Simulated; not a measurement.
Input:

Input:
```yaml
crystal:
  periodic: [false, false, false]
  atoms:
    - {symbol: Hg, position_ang: [-0.00000000, -0.00000000, -0.79628525]}
    - {symbol: Br, position_ang: [0.00000000, 0.00000000, 1.82008056]}
basis:
  gaussian:
    orbitals: def2-SVPD
magnetization: {spin_polarized: true, initial_magnetization: 1}
correlation: {method: ccsd_t, electrons: outside_noble_gas}
```

### Question
Which total energy does the run end on?

### Answer
-2725.06803 Eh (CCSD(T)/def2-SVPD). The basis has 76 functions.

The spin state was set by rule; other spins were not relaxed.
